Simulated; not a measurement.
The same redistribution along the group B, Al, Ga, In.

Isolated molecules relaxed with PBE0-D4/def2-TZVP; ΔE leaves out vibrations. CCSD(T)/CBS is the MP2 limit (def2-TZVPP, def2-QZVPP) plus CCSD(T) − MP2 in def2-TZVPP, frozen cores. This one scheme is used for every species. Functionals use def2-TZVPP. def2 core potentials past Kr. For Ga, In, Sn outer-core shells are correlated without core-valence functions, which leaves a few kJ/mol of doubt a bond. Scalar relativity is left out up to krypton. One conformer a species, not always the lowest.

```csv
reaction,ωB97X-V (kJ/mol),ωB97M-V (kJ/mol),PBE-D4 (kJ/mol),CCSD(T)/CBS(def2) (kJ/mol)
`CSB(F)F` + `[SiH3][O][Sn][Cl]` → `FB(F)Cl` + `C[S][Sn][O][SiH3]`,39,36,29,32
`C[S][Al]([F])[F]` + `[SiH3][O][Sn][Cl]` → `[F][Al]([F])[Cl]` + `C[S][Sn][O][SiH3]`,0,-2,-6,-8
`C[S][Ga]([F])[F]` + `[SiH3][O][Sn][Cl]` → `[F][Ga]([F])[Cl]` + `C[S][Sn][O][SiH3]`,30,29,26,28
`C[S][In]([F])[F]` + `[SiH3][O][Sn][Cl]` → `[F][In]([F])[Cl]` + `C[S][Sn][O][SiH3]`,31,31,28,29
```

Largest T1 diagnostic: 0.016, for `[F][In]([F])[Cl]`.

Wall times of runs on species here: PBE0-D4/def2-TZVP vibrational analysis (9 runs), 12 s to 4.4 min each. They ran on 2 to 4 threads of various AMD EPYC and Arm Neoverse processors (where recorded), plus one NVIDIA H100 GPU for one of the runs. Some shared hosts and GPUs; development build.
